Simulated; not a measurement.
Nb(CH2)(SMe)3 (C₄H₁₁NbS₃), relaxed as a singlet with RKS PBE-D4/def2-SVP, starting from the GFN2-xTB geometry. Force threshold 0.02 eV/Å.

In the def2 sets Nb takes a core potential; there is no spin–orbit coupling. The restricted singlet is unstable towards broken spin symmetry in Hartree–Fock (as tested in another run); at PBE-D4/def2-SVP this wasn't settled.

Start:

Cartesian coordinates in Å:
```
Nb -0.428 0.052 0.657
C 0.014 1.941 1.089
H 0.421 2.250 2.061
H -0.105 2.829 0.459
S -0.797 -1.361 2.548
C -1.299 -2.779 1.516
H -2.162 -2.510 0.905
H -1.568 -3.588 2.190
H -0.455 -3.086 0.894
S 1.605 -0.723 -0.373
C 2.925 0.509 -0.155
H 2.591 1.458 -0.567
H 3.800 0.147 -0.687
H 3.138 0.601 0.908
S -2.029 -0.205 -1.105
C -1.486 0.956 -2.397
H -1.631 1.976 -2.045
H -2.097 0.770 -3.276
H -0.436 0.764 -2.621
```

| step | energy (eV) | largest force component (eV/Å) | SCF passes |
| --- | --- | --- | --- |
| 1 | -38354.0497 | 1.258 | 26 |
| 2 | -38354.2136 | 0.994 | 29 |
| 3 | -38354.2235 | 1.273 | 22 |
| 4 | -38354.2723 | 0.466 | 29 |
| 5 | -38354.3079 | 0.241 | 23 |
| 6 | -38354.3166 | 0.206 | 23 |
| 7 | -38354.3233 | 0.425 | 22 |
| 8 | -38354.3345 | 0.115 | 24 |
| 9 | -38354.3408 | 0.070 | 23 |
| 10 | -38354.3528 | 0.221 | 22 |
| 11 | -38354.3581 | 0.149 | 23 |
| 12 (rejected) | -38354.3553 | 0.224 | 22 |
| 13 | -38354.3620 | 0.043 | 23 |
| 14 | -38354.3637 | 0.087 | 23 |
| 15 | -38354.3646 | 0.110 | 23 |
| 16 | -38354.3660 | 0.053 | 23 |
| 17 | -38354.3668 | 0.023 | 24 |
| 18 | -38354.3669 | 0.064 | 23 |
| 19 | -38354.3674 | 0.051 | 23 |
| 20 | -38354.3675 | 0.041 | 16 |
| 21 | -38354.3677 | 0.009 | 16 |

Force components are those of the run's own axes.

End:

```xyz
19

Nb   -0.5242    0.2110    0.5242
C    -0.1215    1.9641    1.1378
H     0.5461    1.5383    1.9475
H    -0.1964    3.0640    1.1469
S    -0.9640   -1.0854    2.4458
C    -1.1277   -2.7202    1.6055
H    -1.3943   -2.6142    0.5333
H    -1.9396   -3.2806    2.1086
H    -0.1766   -3.2792    1.6942
S     1.4301   -0.5555   -0.5561
C     2.9012    0.4715   -0.1709
H     2.6592    1.5440   -0.2845
H     3.7116    0.1895   -0.8708
H     3.2346    0.2702    0.8652
S    -2.2759    0.0962   -1.0628
C    -1.5396    0.9254   -2.5392
H    -1.4203    2.0096   -2.3571
H    -2.2438    0.7747   -3.3795
H    -0.5587    0.4765   -2.7880
```

By distances, no bond broke or formed. The bond that changes most is Nb1–C2, from 1.99 to 1.90 Å (atoms count from 1).

No frequencies were taken in this run, so the end may be a saddle point.

Run time 30 s (2 threads of AMD EPYC 7R13 on a shared host and a share (18 GiB) of an NVIDIA H100 80GB HBM3), peak host memory 0.84 GiB.
